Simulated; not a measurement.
Ideal-gas functions of BH5Se, SMILES `[BH3-][SeH2+]` at 298.15 K and 1 bar, from a frequency run at PBE0-D4/def2-TZVP.

Molar mass 94.81 g/mol, point group Cs (symmetry number 1), electronic degeneracy 1, moments of inertia 8.312, 60.787, 61.091 u Å². Harmonic wavenumbers (cm⁻¹, unscaled): 203, 357, 440, 497, 817, 876, 1062, 1085, 1149, 1153, 2423, 2434, 2475, 2558, 2593.

Use S(trans) = R[1.5 ln M + 2.5 ln T − 1.1517]; rotational temperatures θ = 24.2544 K / I; S(rot) = R[ln(√π/σ · √(T³/θAθBθC)) + 1.5]; for each mode x = 1.438777 ν̃/T, S = R[x/(eˣ − 1) − ln(1 − e⁻ˣ)] and H = RT x/(eˣ − 1); 1 cm⁻¹ = 0.0119627 kJ/mol; R = 8.31446 J/(mol·K).

Q: By hand: the entropy, in J/(mol·K).

A: Translation 165.6. Rotation: θ = 2.918, 0.399, 0.397 K, giving 91.5. Vibration, mode by mode: 8.81, 4.75, 3.46, 2.79, 0.81, 0.64, 0.30, 0.28, 0.21, 0.21, 0.00, 0.00, 0.00, 0.00, 0.00, in all 22.3. Electronic 0.0. Sum 279.4 J/(mol·K).

Q: By hand: H − E and G − E in kJ/mol, counted from the electronic energy.

A: Zero-point energy ½ × 20122 × 0.0119627 = 120.4; thermal vibration 4.3; translation, rotation and pV give 4 RT = 9.9. H − E = 134.6 kJ/mol, and G − E = 134.6 − 298.15 × 279.4/1000 = 51.3 kJ/mol.

Vibration gives 8 % of the entropy.

Wall times of runs on this molecule (7 atoms): PBE0-D4/def2-TZVP relaxation, 15 s; PBE0-D4/def2-TZVP vibrational analysis, 65 s. They ran on 2 threads (processor not recorded). The program was a development build.
